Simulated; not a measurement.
C$_{3}$H$_{3}$BN$_{2}$ (`CB(C#N)C#N`), relaxed with RKS PBE-D4/def2-SVP from a rough embedded geometry. The force threshold is 0.03 eV/Å; the program also tests the step.

Total charge 0; spin multiplicity 1.

Start:

```xyz
9

C    -1.240    0.046   -0.147
B     0.351   -0.009    0.023
C     1.175   -0.789   -1.000
N     1.817   -1.499   -1.731
C     1.078    0.685    1.179
N     1.611    1.217    2.085
H    -1.501    1.149   -0.227
H    -1.546   -0.485   -0.998
H    -1.744   -0.314    0.816
```

| step | energy (eV) | largest force (eV/Å) | largest move (Å) |
| --- | --- | --- | --- |
| 1 | -6801.6594 | 3.270 | 0.000 |
| 2 | -6801.8176 | 0.920 | 0.060 |
| 3 | -6801.8232 | 0.927 | 0.056 |
| 4 | -6801.8345 | 0.100 | 0.027 |
| 5 | -6801.8359 | 0.080 | 0.049 |
| 6 | -6801.8367 | 0.038 | 0.014 |
| 7 | -6801.8374 | 0.018 | 0.040 |
| 8 (rejected) | -6801.8373 | 0.122 | 0.074 |
| 9 | -6801.8377 | 0.022 | 0.036 |
| 10 (rejected) | -6801.8367 | 0.234 | 0.098 |
| 11 | -6801.8381 | 0.059 | 0.043 |
| 12 | -6801.8383 | 0.113 | 0.049 |
| 13 (rejected) | -6801.8382 | 0.118 | 0.033 |
| 14 | -6801.8390 | 0.051 | 0.016 |
| 15 | -6801.8396 | 0.005 | 0.037 |
| 16 | -6801.8401 | 0.043 | 0.055 |
| 17 | -6801.8402 | 0.077 | 0.051 |
| 18 | -6801.8404 | 0.027 | 0.003 |

End:

```xyz
9

C    -1.218    0.037   -0.099
B     0.330   -0.056    0.046
C     1.204   -0.738   -1.026
N     1.843   -1.275   -1.854
C     1.062    0.585    1.243
N     1.591    1.078    2.170
H    -1.408    1.020   -0.600
H    -1.657   -0.740   -0.753
H    -1.748    0.089    0.873
```

Run time 33 s (2 threads of a server CPU on a shared host); peak host memory 0.16 GiB.
